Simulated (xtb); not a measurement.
C₅H₅In, triplet, at the geometry of the source list (GFN-xTB shapes and energies of metal compounds can be far from the true ones) (the spin is typed, not shown lowest); GFN2-xTB run with xtb 6.7.1.

Here is a job for xtb.
```
$ xtb mol.xyz --gfn 2 --uhf 2 --grad --json

# file mol.xyz
11

In     1.50180000     0.15170000    -1.54640000
C      0.36990000    -1.04090000     0.48350000
C     -0.63820000    -0.90110000    -0.48390000
C     -0.91920000     0.46900000    -0.62320000
C     -0.08390000     1.17480000     0.25720000
C      0.71380000     0.24120000     0.94120000
H      0.72700000    -1.97450000     0.89300000
H     -1.19070000    -1.70740000    -0.94410000
H     -1.72360000     0.89110000    -1.20750000
H     -0.13520000     2.23310000     0.46670000
H      1.37820000     0.46310000     1.76370000
```

Task: Predict the main parts of the log of this xtb run.

Result: 
```
   ID    Z sym.   atoms
    1   49 In     1
    2    6 C      2-6
    3    1 H      7-11

           -------------------------------------------------
          |                Calculation Setup                |
           -------------------------------------------------

           -------------------------------------------------
          |                 G F N 2 - x T B                 |
           -------------------------------------------------

          ...................................................
          :                      SETUP                      :
          :.................................................:
          :  # basis functions                  35          :
          :  # atomic orbitals                  34          :
          :  # shells                           18          :
          :  # electrons                        28          :
          :  max. iterations                   250          :
          :  Hamiltonian                  GFN2-xTB          :
          :  restarted?                      false          :
          :  GBSA solvation                  false          :
          :  PC potential                    false          :
          :  electronic temp.          300.0000000     K    :
          :  accuracy                    1.0000000          :
          :  -> integral cutoff          0.2500000E+02      :
          :  -> integral neglect         0.1000000E-07      :
          :  -> SCF convergence          0.1000000E-05 Eh   :
          :  -> wf. convergence          0.1000000E-03 e    :
          :  Broyden damping             0.4000000          :
          :  net charge                          0          :
          :  unpaired electrons                  2          :
          ...................................................

 iter      E             dE          RMSdq      gap      omega  full diag
   1    -14.3982805 -0.143983E+02  0.539E+00    0.00       0.0  T
   2    -14.4815574 -0.832769E-01  0.408E+00    0.01       1.0  T
   3    -14.5086022 -0.270447E-01  0.204E+00    0.02       1.0  T
   4    -14.4631502  0.454520E-01  0.283E+00    0.15       1.0  T
   5    -14.4991944 -0.360442E-01  0.210E+00    0.07       1.0  T
   6    -14.4698725  0.293219E-01  0.421E+00    0.02       1.0  T
   7    -14.4648883  0.498424E-02  0.459E+00    0.00       1.0  T
   8    -14.4922376 -0.273493E-01  0.311E+00    0.00       1.0  T
   9    -14.5082711 -0.160335E-01  0.212E+00    0.00       1.0  T
[...]
         :: total energy             -14.276905471879 Eh    ::
[...]
    11   1 H        0.926     0.020     2.740     2.588

 Mol. C6AA /au·bohr⁶  :       2321.570846
 Mol. C8AA /au·bohr⁸  :     125751.317150
 Mol. α(0) /au        :         78.388021

Wiberg/Mayer (AO) data.
largest (>0.10) Wiberg bond orders for each atom

 ---------------------------------------------------------------------------
     #   Z sym  total        # sym  WBO       # sym  WBO       # sym  WBO
 ---------------------------------------------------------------------------
     1  49 In   0.873 --     4 C    0.156     5 C    0.156     2 C    0.152
                             6 C    0.151     3 C    0.151
     2   6 C    3.518 --     6 C    1.179     3 C    1.179     7 H    0.952
                             1 In   0.152
     3   6 C    3.511 --     2 C    1.179     4 C    1.171     8 H    0.952
                             1 In   0.151
     4   6 C    3.514 --     5 C    1.179     3 C    1.171     9 H    0.953
                             1 In   0.156
     5   6 C    3.513 --     4 C    1.179     6 C    1.171    10 H    0.953
                             1 In   0.156
     6   6 C    3.511 --     2 C    1.179     5 C    1.171    11 H    0.952
                             1 In   0.151
     7   1 H    0.999 --     2 C    0.952
     8   1 H    0.999 --     3 C    0.952
     9   1 H    0.999 --     4 C    0.953
    10   1 H    0.999 --     5 C    0.953
    11   1 H    0.999 --     6 C    0.952
 ---------------------------------------------------------------------------

Topologies differ in total number of bonds
Writing topology from bond orders to xtbtopo.mol

molecular dipole:
                 x           y           z       tot (Debye)
 q only:        0.698       0.068      -0.717
   full:        0.503       0.044      -0.514       1.831
molecular quadrupole (traceless):
                xx          xy          yy          xz          yz          zz
 q only:        0.862       0.286      -1.892      -2.858      -0.284       1.030
  q+dip:       -0.160      -0.059       0.391       0.630       0.109      -0.231
   full:        0.345       0.110      -0.714      -1.033      -0.050       0.369

           -------------------------------------------------
          | TOTAL ENERGY              -14.276905471879 Eh   |
          | GRADIENT NORM               0.103388699797 Eh/α |
          | HOMO-LUMO GAP               0.001579467444 eV   |
           -------------------------------------------------

normal termination of xtb
```
